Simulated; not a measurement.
## Abstraction of Cl: InHCl2 + GeH(CH3)2 → InHCl + GeH(CH3)2Cl

Species: InHCl2 `[Cl][InH][Cl]`, singlet; GeH(CH3)2, doublet; InHCl `[Cl][InH]`, doublet; GeH(CH3)2Cl, singlet. A radical takes Cl: the energy is the difference in strength between the In–Cl bond broken and the Ge–Cl bond made.

Shapes, held fixed at every level: PBE0-D4/def2-TZVP. Programs: an electronic-structure code. The zero-point and thermal change to 298 K, harmonic and unscaled (PBE0-D4/def2-TZVP), is +0.1 kJ/mol.

Estimate ΔH(298 K) of this reaction.

The highest level, CCSD(T)/def2-TZVPP, gives ΔH(298 K) = -48.7 kJ/mol; the levels span -50.6 to -41.7. The column of differences is taken from that level and isn't an error. No measured value is set beside it here. Open shells run unrestricted unless RO is named. For atoms past krypton def2 sets carry core potentials with scalar relativity. Relativity is left out for Ge unless named. Correlated rows may include outer-core shells of Ge, In, which these sets cover unevenly. Core time is wall time times threads, on shared x86 and Arm servers, and rough.

```csv
level,kind,ΔH(298 K) (kJ/mol),less CCSD(T)/def2-TZVPP,core time (sum over the molecules)
HF/def2-TZVPP,Hartree–Fock,-41.7,+7.0,–
r2SCAN-D4/def2-TZVPP,meta-GGA,-50.5,-1.8,48 s
PBE0-D4/def2-TZVPP,global hybrid,-50.6,-1.9,30 s
wB97M-V/def2-TZVPP,range-separated hybrid,-45.9,+2.8,98 s
wB97X-V/def2-TZVPP,range-separated hybrid,-46.6,+2.1,73 s
MP2/def2-TZVPP,perturbation theory,-48.5,+0.2,–
CCSD(T)/def2-TZVPP,coupled cluster or CI,-48.7,0.0,23 min
```

Cost: 24 timed runs behind this (inputs of 3 to 11 atoms) needed 1.4 s to 4.5 min of wall time each (median 7 s), on 2 to 4 threads of Arm Neoverse V1 or Arm Neoverse V2 (where recorded). Of these: PBE0-D4/def2-TZVPP single point (4 runs), 1.4 to 3.6 s each; CCSD(T)/def2-TZVPP single point (4 runs), 8.5 s to 4.5 min each. This isn't a like-for-like benchmark. Some hosts were shared with other jobs. The program was a development build.
